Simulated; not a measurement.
Ionisation ladder of neptunium, from Np66+ to Np87+. Each ion is in the ground configuration listed by NIST, and IE = E(next ion) - E(this ion). Calculated with a radial shooting solver on a logarithmic mesh with Libxc functionals: Dirac Kohn-Sham, relativistic LDA (MacDonald-Vosko exchange, VWN5 correlation), spin-unpolarised, spherical densities, finite nucleus; open shells fill j = l - 1/2 first; Fermi nuclear charge, rms radius 5.7436 fm.

species,configuration,"IE, Delta-SCF (eV)",-e(HOMO) (eV),HOMO,<r> HOMO (bohr),"IE, NIST (eV)",kind,error (eV)
Np66+,[Ar] 3d9,7773.7,7686.7,3d5/2,0.133,7770,theory,+3.7
Np67+,[Ar] 3d8,7948.8,7861.0,3d5/2,0.132,7950,theory,-1.2
Np68+,[Ar] 3d7,8125.3,8036.8,3d5/2,0.132,8130,theory,-4.7
Np69+,[Ar] 3d6,8303.1,8214.0,3d5/2,0.131,8310,theory,-6.9
Np70+,[Ar] 3d5,8482.4,8392.6,3d5/2,0.130,8480,theory,+2.4
Np71+,[Ar] 3d4,8886.5,8792.7,3d3/2,0.125,8890,theory,-3.5
Np72+,[Ar] 3d3,9075.1,8980.6,3d3/2,0.124,9070,theory,+5.1
Np73+,[Ar] 3d2,9265.1,9169.9,3d3/2,0.123,9270,theory,-4.9
Np74+,[Ar] 3d1,9456.5,9360.6,3d3/2,0.122,9450,theory,+6.5
Np75+,[Ar],9967.6,9886.0,3p3/2,0.143,9970,theory,-2.4
Np76+,[Ne] 3s2 3p5,10131.3,10049.4,3p3/2,0.143,10130,theory,+1.3
Np77+,[Ne] 3s2 3p4,10295.4,10213.3,3p3/2,0.142,10300,theory,-4.6
Np78+,[Ne] 3s2 3p3,10459.6,10377.5,3p3/2,0.142,10470,theory,-10.4
Np79+,[Ne] 3s2 3p2,11749.1,11656.6,3p1/2,0.126,11730,theory,+19.1
Np80+,[Ne] 3s2 3p1,11933.8,11841.5,3p1/2,0.126,11930,theory,+3.8
Np81+,[Ne] 3s2,12329.3,12245.6,3s1/2,0.135,12320,theory,+9.3
Np82+,[Ne] 3s1,12491.7,12412.3,3s1/2,0.134,12500,theory,-8.3
Np83+,[Ne],25854,25635,2p3/2,0.0544,25870,theory,-16.0
Np84+,[He] 2s2 2p5,26294,26074,2p3/2,0.0541,26300,theory,-5.9
Np85+,[He] 2s2 2p4,26736,26515,2p3/2,0.0538,26770,theory,-34.0
Np86+,[He] 2s2 2p3,27179,26957,2p3/2,0.0535,27210,theory,-31.1
Np87+,[He] 2s2 2p2,31957,31683,2p1/2,0.0436,31910,theory,+47.3

Reference values: NIST Atomic Spectra Database (exp. = measured, semi-emp. = semi-empirical, theory = theoretical value adopted there). The ionisation energy per charge of the ion left behind rises most, in proportion, at Np83+ ([Ne]), from 150.50 to 307.79 eV. Spin polarisation and multiplet splitting are left out, so open shells lie too high by an amount that depends on their filling.

Beside tabulated values, note that spin-unpolarised runs miss the spin-polarisation part of the exchange energy of open shells.

Run times: 23 timed runs behind this needed 0.03 to 0.07 s of wall time each (median 0.05 s), on one thread (processor not recorded).
